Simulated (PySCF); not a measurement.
Working out the ionisation energy of Rn

Rn [Rn] (1S) → Rn⁺ [Xe] 4f14 5d10 6s2 6p5 (2P). All numbers are calculated (PySCF 2.14, a scalar-relativistic core potential, in aug-cc-pwCVDZ-PP with ECP60MDF (6s5p4d1f, 48 functions)). Frozen: nothing. Energies in hartree (1 hartree = 27.21139 eV):

```tsv
part	Rn (lower)	Rn⁺ (upper)
UHF	-287.538823	-287.139259
CCSD correlation	-0.513418	-0.491330
(T)	-0.007924	-0.006790
```

What does Hartree-Fock give?

(-287.139259) − (-287.538823) = 0.399564 hartree = 10.873 eV.

What do CCSD and CCSD(T) give?

The CCSD correlation energies differ by 0.022088 hartree = 0.601 eV and the triples by 0.001134 hartree = 0.031 eV, so CCSD gives 11.474 eV and CCSD(T) 11.505 eV.

Reference: 10.748 eV (measured; NIST Atomic Spectra Database, ionization energies), between the lowest levels; spin-orbit coupling is absent from the calculation.

A double-zeta basis recovers only part of the correlation energy.

What remains against the reference includes basis incompleteness and higher excitations.
